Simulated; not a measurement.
Re4+, 71 electrons, occupied as [Xe] 4f14 5d3.

All-electron calculation, scalar-relativistic Kohn-Sham, AM05, spin-polarised, spherical densities, finite nucleus; open shells are filled with parallel spins first (spin-orbit coupling, left out, can overturn this in heavy ions); Fermi nuclear charge, rms radius 5.3698 fm. Program: a radial shooting solver on a logarithmic mesh with Libxc functionals.

Energy parts (hartree):
part                       energy
total                 -16676.8758
kinetic                18418.4811
electron-nucleus      -41167.8333
Hartree                 6392.3366
exchange-correlation    -319.8602

Orbitals (lengths in bohr, moments of r in powers of bohr; r(max) is where P^2 peaks):
| orbital | occ. | eigenvalue (hartree) | <r> | <r^4> | <r^2> | r(max) |
|---|---|---|---|---|---|---|
| 1s up | 1 | -2632.188 | 0.01805 | 5.470e-07 | 0.0004485 | 0.01125 |
| 1s down | 1 | -2632.188 | 0.01805 | 5.470e-07 | 0.0004485 | 0.01125 |
| 2s up | 1 | -457.8244 | 0.07627 | 0.00008184 | 0.006884 | 0.06457 |
| 2s down | 1 | -457.8175 | 0.07627 | 0.00008184 | 0.006884 | 0.06457 |
| 2p up | 3 | -399.9693 | 0.06836 | 0.00006460 | 0.005711 | 0.05304 |
| 2p down | 3 | -399.9636 | 0.06836 | 0.00006460 | 0.005711 | 0.05304 |
| 3s up | 1 | -107.2443 | 0.1976 | 0.003000 | 0.04464 | 0.1821 |
| 3s down | 1 | -107.2413 | 0.1976 | 0.003000 | 0.04464 | 0.1821 |
| 3p up | 3 | -90.17824 | 0.1980 | 0.003237 | 0.04544 | 0.1804 |
| 3p down | 3 | -90.17510 | 0.1980 | 0.003237 | 0.04544 | 0.1804 |
| 3d up | 5 | -70.78294 | 0.1793 | 0.002496 | 0.03766 | 0.1468 |
| 3d down | 5 | -70.77795 | 0.1793 | 0.002496 | 0.03766 | 0.1468 |
| 4s up | 1 | -23.66003 | 0.4408 | 0.06982 | 0.2194 | 0.4127 |
| 4s down | 1 | -23.65371 | 0.4408 | 0.06980 | 0.2194 | 0.4128 |
| 4p up | 3 | -18.05826 | 0.4688 | 0.09313 | 0.2500 | 0.4332 |
| 4p down | 3 | -18.05213 | 0.4688 | 0.09305 | 0.2500 | 0.4332 |
| 4d up | 5 | -11.02319 | 0.5002 | 0.1353 | 0.2899 | 0.4433 |
| 4d down | 5 | -11.01577 | 0.5000 | 0.1348 | 0.2896 | 0.4433 |
| 4f up | 7 | -3.20831 | 0.5798 | 0.3909 | 0.4173 | 0.4162 |
| 4f down | 7 | -3.19427 | 0.5766 | 0.3753 | 0.4114 | 0.4161 |
| 5s up | 1 | -4.78633 | 1.031 | 2.063 | 1.191 | 0.9370 |
| 5s down | 1 | -4.72752 | 1.025 | 2.012 | 1.177 | 0.9338 |
| 5p up | 3 | -3.36664 | 1.187 | 3.766 | 1.589 | 1.057 |
| 5p down | 3 | -3.28994 | 1.179 | 3.672 | 1.567 | 1.051 |
| 5d up | 3 | -1.72607 | 1.590 | 13.28 | 2.888 | 1.349 |
| 5d down | 0 | -1.62969 | 1.595 | 13.93 | 2.925 | 1.336 |

The highest occupied level is 5d up at -46.969 eV. For comparison, the ionisation energy in NIST's Atomic Spectra Database is 52 eV (theoretical). In exact Kohn-Sham theory the highest level is minus the ionisation energy, but local and semilocal functionals leave it too shallow, through self-interaction and a potential that decays too fast; potentials with the right tail come closer. Spin moment in Bohr magnetons: 3. The density falls to 0.001 e/bohr^3 at r = 3.16 bohr.

The run behind this took 0.38 s of wall time on one thread (processor not recorded).
